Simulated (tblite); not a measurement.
C₈H₉BSe.
Atom-mapped SMILES: `[BH2:1][C@H:2]1[CH2:3][Se:4][c:5]2[cH:6][cH:7][cH:8][cH:9][c:10]21` (hydrogens: H11, H12 on B1; H13 on C2; H14, H15 on C3; H16 on C6; H17 on C7; H18 on C8; H19 on C9)

Computed with GFN2-xTB (tblite), gas phase: L-BFGS steps from a force-field or distance-geometry start until the largest atomic force falls under 0.01 eV/Å.

Step 137: E = -710.3156 eV
```
atom  x, y, z in Å  |  force x, y, z in eV/Å
B1      1.8341   -0.7216    1.2002   -0.069   0.003   0.020
C2      1.5277    0.4973    0.2495   -0.046   0.017   0.027
C3      2.1122    0.4703   -1.1605    0.020   0.012   0.057
Se4     0.9886   -0.7247   -2.2573    0.000  -0.042  -0.019
C5     -0.4040   -0.3874   -1.0082   -0.001   0.045  -0.023
C6     -1.7436   -0.6673   -1.2123    0.001   0.026   0.014
C7     -2.6586   -0.3229   -0.2313   -0.001   0.031  -0.003
C8     -2.2349    0.3012    0.9298   -0.012   0.039   0.003
C9     -0.8941    0.5990    1.1196    0.015  -0.057   0.007
C10     0.0368    0.2564    0.1517   -0.026  -0.005   0.021
H11     2.0886   -1.7771    0.7682   -0.007   0.046  -0.050
H12     1.7209   -0.5696    2.3532    0.006  -0.025   0.004
H13     1.7143    1.4750    0.7011   -0.002   0.000  -0.018
H14     3.1353    0.0999   -1.1735    0.047   0.008  -0.051
H15     2.0782    1.4587   -1.6288    0.022  -0.021  -0.012
H16    -2.0742   -1.1313   -2.1298    0.047  -0.036  -0.007
H17    -3.7080   -0.5197   -0.3905   -0.005  -0.044   0.037
H18    -2.9513    0.5677    1.6915   -0.024   0.023  -0.001
H19    -0.5778    1.1053    2.0199    0.037  -0.020  -0.007
```

Step 138: E = -710.3176 eV
```
atom  x, y, z in Å  |  force x, y, z in eV/Å
B1      1.8141   -0.7267    1.1945   -0.075   0.094   0.005
C2      1.5302    0.5043    0.2505   -0.014  -0.040  -0.014
C3      2.1158    0.4769   -1.1590    0.030   0.007   0.020
Se4     0.9958   -0.7254   -2.2531   -0.001  -0.023  -0.017
C5     -0.3990   -0.3850   -1.0079   -0.014   0.040  -0.019
C6     -1.7380   -0.6707   -1.2100    0.010   0.005   0.024
C7     -2.6536   -0.3290   -0.2286   -0.011   0.043  -0.007
C8     -2.2325    0.3000    0.9306    0.007   0.057   0.012
C9     -0.8925    0.6039    1.1185    0.017  -0.068   0.018
C10     0.0393    0.2633    0.1511   -0.004  -0.001   0.018
H11     2.0232   -1.7887    0.7603    0.009   0.001  -0.081
H12     1.7319   -0.5685    2.3475   -0.009  -0.029   0.055
H13     1.7255    1.4785    0.7048   -0.018  -0.001  -0.007
H14     3.1412    0.1120   -1.1786    0.035  -0.012  -0.009
H15     2.0823    1.4637   -1.6306   -0.011  -0.009  -0.008
H16    -2.0663   -1.1438   -2.1235    0.043  -0.027  -0.017
H17    -3.7032   -0.5298   -0.3834    0.007  -0.052   0.022
H18    -2.9508    0.5659    1.6907   -0.016   0.020   0.006
H19    -0.5732    1.1084    2.0186    0.017  -0.007  -0.001
```

Step 139: E = -710.3186 eV
```
atom  x, y, z in Å  |  force x, y, z in eV/Å
B1      1.8064   -0.7235    1.1955   -0.054   0.018  -0.009
C2      1.5306    0.5063    0.2509    0.008   0.023  -0.019
C3      2.1182    0.4783   -1.1579    0.023  -0.002  -0.007
Se4     0.9989   -0.7279   -2.2516    0.002  -0.002   0.000
C5     -0.3974   -0.3849   -1.0081   -0.004   0.035  -0.002
C6     -1.7359   -0.6723   -1.2092    0.002  -0.010   0.013
C7     -2.6525   -0.3298   -0.2286   -0.002   0.053  -0.004
C8     -2.2321    0.2990    0.9311   -0.003   0.050  -0.007
C9     -0.8923    0.6011    1.1200    0.037  -0.057   0.027
C10     0.0399    0.2630    0.1521    0.010   0.005  -0.003
H11     1.9873   -1.7883    0.7517    0.010   0.023  -0.042
H12     1.7498   -0.5650    2.3505   -0.018  -0.030   0.034
H13     1.7282    1.4810    0.7044   -0.034  -0.013  -0.016
H14     3.1456    0.1177   -1.1818    0.012  -0.026   0.019
H15     2.0844    1.4643   -1.6316   -0.030  -0.008  -0.003
H16    -2.0625   -1.1501   -2.1212    0.038  -0.014  -0.012
H17    -3.7024   -0.5283   -0.3838    0.004  -0.061   0.016
H18    -2.9524    0.5662    1.6887   -0.013   0.018   0.016
H19    -0.5715    1.1027    2.0213    0.011  -0.002   0.000
```

Step 140: E = -710.3187 eV
```
atom  x, y, z in Å  |  force x, y, z in eV/Å
B1      1.8096   -0.7284    1.1922   -0.044   0.133  -0.001
C2      1.5283    0.5038    0.2536    0.035   0.059  -0.013
C3      2.1171    0.4795   -1.1549    0.015  -0.016  -0.035
Se4     1.0016   -0.7367   -2.2443    0.008   0.020   0.003
C5     -0.3986   -0.3841   -1.0069    0.001   0.013   0.011
C6     -1.7365   -0.6747   -1.2066   -0.007  -0.015  -0.002
C7     -2.6551   -0.3252   -0.2299    0.004   0.042  -0.002
C8     -2.2358    0.3073    0.9285   -0.003   0.038  -0.016
C9     -0.8948    0.6034    1.1200    0.023  -0.029   0.030
C10     0.0375    0.2648    0.1528    0.017  -0.007  -0.015
H11     2.0115   -1.7785    0.7419    0.029  -0.161  -0.115
H12     1.7482   -0.5855    2.3460   -0.033   0.003   0.103
H13     1.7285    1.4762    0.7109   -0.039  -0.002  -0.019
H14     3.1481    0.1274   -1.1837   -0.014  -0.032   0.041
H15     2.0759    1.4642   -1.6313   -0.042  -0.009   0.005
H16    -2.0597   -1.1623   -2.1151    0.030   0.002  -0.004
H17    -3.7049   -0.5253   -0.3849    0.014  -0.054   0.013
H18    -2.9580    0.5793    1.6830    0.001   0.014   0.013
H19    -0.5727    1.1041    2.0212    0.005  -0.001   0.003
```

Problem. Estimate the geometry and energy of step 141. (The exact step hangs on the optimiser's Hessian estimate; all steps are aligned on step 140, rigid shifts and turns removed.)

Solution. E = -710.3202 eV, largest force 0.083 eV/Å
```
atom  x, y, z in Å  |  force x, y, z in eV/Å
B1      1.7893   -0.7373    1.1815   -0.001   0.067  -0.030
C2      1.5317    0.5121    0.2538    0.046  -0.064  -0.027
C3      2.1219    0.4886   -1.1538    0.002  -0.020  -0.057
Se4     1.0089   -0.7372   -2.2381    0.010   0.034   0.003
C5     -0.3933   -0.3827   -1.0032   -0.016  -0.023  -0.017
C6     -1.7299   -0.6832   -1.1995   -0.003   0.009  -0.006
C7     -2.6512   -0.3278   -0.2263    0.014   0.002  -0.026
C8     -2.2336    0.3121    0.9284    0.013   0.033   0.008
C9     -0.8918    0.6086    1.1205   -0.026   0.000   0.010
C10     0.0416    0.2723    0.1533    0.009  -0.010   0.007
H11     1.9659   -1.7977    0.7241   -0.011   0.038  -0.048
H12     1.7463   -0.5942    2.3379   -0.042  -0.023   0.064
H13     1.7351    1.4797    0.7161   -0.021   0.013   0.006
H14     3.1552    0.1411   -1.1831   -0.041  -0.025   0.047
H15     2.0744    1.4715   -1.6345   -0.038  -0.019   0.017
H16    -2.0505   -1.1805   -2.1040    0.033   0.012   0.006
H17    -3.7002   -0.5365   -0.3813    0.040  -0.035   0.024
H18    -2.9574    0.5849    1.6820    0.021   0.015   0.000
H19    -0.5722    1.1156    2.0187    0.011  -0.004   0.018
```

The energy changes by -0.0015 eV. The first-order estimate −F·Δx gives -0.0035 eV and the mean of the old and new forces, exact on a quadratic surface, -0.0014 eV. The step makes an angle of 81° with the force vector and moves no atom by more than 0.053 Å.

The cost below is that of the whole relaxation. The run took 5.0 s on one thread, Intel Xeon at 2.50 GHz (x86_64) (shared host).
